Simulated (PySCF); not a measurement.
M(OH)₃ across the sixth-period p block

Level: PBE0, basis family def2-SVP, scalar-relativistic core potentials from Rb on and no relativity for lighter atoms.

Each entry is the lowest minimum that a search over a few typed start shapes (and spin states, where more than one is plausible) found, or that minimum re-optimised at the stated level; isomers with ligand–ligand bonds, or fragments after loss of a ligand pair, can lie lower. Open shells are unrestricted; no spin–orbit coupling; PySCF with density fitting.

```
molecule  2S+1  point group  mean bond to the central atom (Å)  highest ω (cm⁻¹)  dipole (D)  atomisation (kJ/mol)   distinct angles (°)
 Pb(OH)₃     2           C3                              2.131              3842        1.72                  2052               109/105
 Bi(OH)₃     1           C3                              2.087              3844        0.88                  2146                108/94
 At(OH)₃     1           C1                              2.134              3848        1.78                  1750  98/109/109/81/87/168
```

Spin–orbit coupling can matter for Pb(OH)₃, Bi(OH)₃, At(OH)₃.

Left out of the table are members whose search was unfinished or whose lowest solution was spin-contaminated, unstable, very soft or bonded differently.

Cost: 3 timed runs behind this (inputs of 7 atoms) took 28 s to 3.8 min of wall time each, on 2 to 4 threads of AMD EPYC 9R45 (Zen 5), where recorded. Some hosts were shared with other jobs, which can slow a run.
